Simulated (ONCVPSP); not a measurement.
## At (Z = 85): ONCV pseudisation with PBEsol, scalar-relativistic reference atom.

* Element: At
* Generator: ONCVPSP 4.0.1
* Type: optimised norm-conserving Vanderbilt (ONCV)
* Functional: PBEsol
* Relativity: scalar-relativistic
* Frozen core: [Xe] 4f14
* Valence charge: 17
* Reference configuration: 5d10 6s2 6p3 (charge +2)
* Partial waves: 6s: rc 1.50 bohr, ncon 4, nbas 9, qcut 5 1/bohr, 1 projector; 6p: rc 2.20 bohr, ncon 4, nbas 9, qcut 3.5 1/bohr, 1 projector; 5d: rc 1.75 bohr, ncon 4, nbas 9, qcut 9 1/bohr, 2 projectors, debl 1.3 Ha
* Local potential: polynomial inside 1.35 bohr (lpopt 5, dvloc0 0 Ha)
* Core correction: Teter function, fcfact 2.5, rcfact 1.15

All-electron outer shells of the reference configuration (PBEsol, scalar-relativistic, ld1.x):

| shell | level (eV) | outermost node (bohr) | outermost maximum (bohr) |
| --- | --- | --- | --- |
| 5s | -205.71 | 0.43 | 0.74 |
| 5p | -135.94 | 0.46 | 0.81 |
| 5d | -58.65 | 0.49 | 0.97 |
| 6s | -37.34 | 0.93 | 1.68 |
| 6p | -23.14 | 1.07 | 2.08 |

(1) Does the generator finish with these settings?

## Answers

(1) No. ONCVPSP 4.0.1 stopped with "ERROR pspot: first pseudo wave function has node, program will stop": the optimised pseudo-wave of the first projector has a node, so the radial equation cannot be inverted for a potential. It happened in the s channel.

Cost: the ONCVPSP run behind this lasted 0.37 s of wall time on one thread (processor not recorded).
